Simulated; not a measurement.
The same path of CH9AlOSi2 (14 atoms, charge 0, multiplicity 1) was run twice with different band settings. Lost on the way: Si5–H14. Made: O4–H14.

Theory: RKS B3LYP-D4/def2-SVP.

Relaxed end points:

```xyz
14
Properties=species:S:1:pos:R:3
C -0.889 1.738 0.821
Si 0.281 0.711 1.909
Al 0.917 -1.375 0.785
O 0.526 -1.472 -0.877
Si 0.051 -1.250 -2.442
H -1.827 1.192 0.633
H -1.141 2.697 1.299
H -0.424 1.950 -0.155
H -0.369 0.435 3.232
H 1.511 1.515 2.215
H 1.651 -2.633 1.410
H -1.136 -2.103 -2.744
H -0.319 0.179 -2.680
H 1.157 -1.612 -3.376
```

```xyz
14
Properties=species:S:1:pos:R:3
C -1.307 1.632 1.126
Si 0.362 0.721 1.196
Al 0.295 -1.409 0.001
O 1.566 -1.518 -1.371
Si 0.277 -1.022 -2.690
H -2.100 1.045 1.618
H -1.241 2.607 1.634
H -1.612 1.808 0.082
H 0.746 0.534 2.634
H 1.419 1.590 0.586
H -0.030 -2.876 0.509
H -0.796 -1.243 -1.445
H 0.387 0.448 -2.286
H 2.023 -2.348 -1.565
```

Common settings: spring 5.0 eV/Å²; optimiser quadratic models (default); start path through a guess of the saddle point; force threshold 0.05 eV/Å; iteration limit 60; end points relaxed.

| run | movable images | climbing image |
| --- | --- | --- |
| 1 | 5 | yes |
| 2 | 4 | no |

(1) What does each run give, and how far can it be trusted?

## Answers

(1) Run 1: converged after 38 iterations, highest image 3.439 eV above the first end. Neighbouring images differ by up to 3.4 eV, so the band resolves the path poorly. A vibrational analysis at the climbing image gives one clearly imaginary mode, 1562i cm⁻¹: a first-order saddle point.
Run 2: converged after 49 iterations, highest image 1.959 eV above the first end. No image climbed, so the highest image needn't sit at the top of the path. A band with more images between the same ends climbed to 3.44 eV, so this one has probably stepped over the top.
The orbitals stay closed-shell, which can raise the energy where a bond breaks towards radicals; this wasn't checked here.

Wall-clock times: B3LYP-D4/def2-SVP relaxation (2 runs, 14 atoms), 41 s to 1.7 min each; B3LYP-D4/def2-SVP vibrational analysis, 2.3 min; B3LYP-D4/def2-SVP path search (2 runs, 14 atoms), 7.5 to 7.6 min each. They ran on 2 threads of AMD EPYC 9R14 (Zen 4). Launch command: `dft run input.yaml --threads 2 --pin off --max-ram 3072MiB --backend cpu --events-out ev --progress --plain --runs-dir out`. Each time covers all that its run computed. The hosts were shared, so the times are rough. The program was a development build.
